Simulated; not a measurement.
Cost and result for the atomization energy of `C=C1[SiH2]CB1F` (12 atoms, 12 bonds).

Z-matrix (Å, degrees):
```
Si
C 1 1.879
B 1 2.374 2 41.2
C 1 1.895 2 82.4 3 7.2
H 1 1.489 2 117.6 3 123.5
H 1 1.488 2 114.3 3 -106.7
C 2 1.332 1 140.7 3 -178.3
F 3 1.325 1 169.5 2 -94.3
H 4 1.097 1 110.7 2 103.8
H 4 1.090 1 121.7 2 -128.1
H 7 1.088 2 122.9 1 -1.5
H 7 1.089 2 121.5 1 178.1
```

Total charge 0; spin multiplicity 1. The structure was optimised at the PBE0-D4/def2-TZVP level. Program: an electronic-structure code. All runs use 4 threads of an Arm Neoverse V1 on a shared host. Times are those of one run each, without the atoms' runs, and a repeat can differ threefold. Electronic energies, without spin–orbit coupling; frozen cores. CCSD(T)/CBS adds CCSD(T) − MP2 in def2-TZVPP to the MP2 limit, and its time is that of the two runs behind it. T1 = 0.013; the RHF reference is unstable towards UHF. B3LYP takes the VWN-RPA correlation (the form of Gaussian; ORCA's B3LYP/G).

CCSD(T)/CBS is a level of theory with its own doubt, some kJ/mol a heavy atom from the limit and from the frozen cores, so smaller differences don't rank the functionals.

| level | functions | wall time | atomization (kJ/mol) | difference from CCSD(T)/CBS | per bond |
| --- | --- | --- | --- | --- | --- |
| PBE-D4/def2-TZVPP (with forces) | 281 | 3.2 s | 5039.6 | 132.0 | 11.0 |
| PBE0-D4/def2-TZVPP | 281 | 3.7 s | 4962.8 | 55.2 | 4.6 |
| r2SCAN-D4/def2-TZVPP (with forces) | 281 | 6 s | 4957.0 | 49.4 | 4.1 |
| B3LYP-D4/def2-TZVPP (with forces) | 281 | 6 s | 4924.1 | 16.5 | 1.4 |
| B2PLYP/def2-TZVPP | 281 | 7.5 s | 4878.7 | -28.9 | -2.4 |
| ωB97X-V/def2-TZVPP | 281 | 10 s | 4933.4 | 25.8 | 2.1 |
| ωB97M-V/def2-TZVPP (with forces) | 281 | 15 s | 4942.0 | 34.4 | 2.9 |
| MP2/def2-QZVPP | 535 | 38 s | 4966.2 | 58.6 | 4.9 |
| CCSD(T)/def2-TZVPP | 281 | 4.5 min | 4794.0 | -113.6 | -9.5 |
| CCSD(T)/CBS(def2) | – | 5.1 min | 4907.6 | 0.0 | 0.0 |

The D4 term adds +43.7 kJ/mol with B3LYP and +22.9 kJ/mol with PBE0; it sums over pairs of atoms, weighted by their polarisabilities, and B3LYP, whose exchange is more repulsive, gets the larger term. In def2-TZVPP, CCSD(T) changes the Hartree–Fock value by +1069.5 kJ/mol (the triples alone add +74.6 kJ/mol) and MP2 changes it by +1174.6 kJ/mol; breaking electron pairs costs correlation energy, which Hartree–Fock lacks. From PBE to PBE0 (25 % exact exchange), in def2-TZVPP and without D4, the atomization energy moves by −72.5 kJ/mol: exact exchange takes away binding that semilocal exchange gives to molecules.
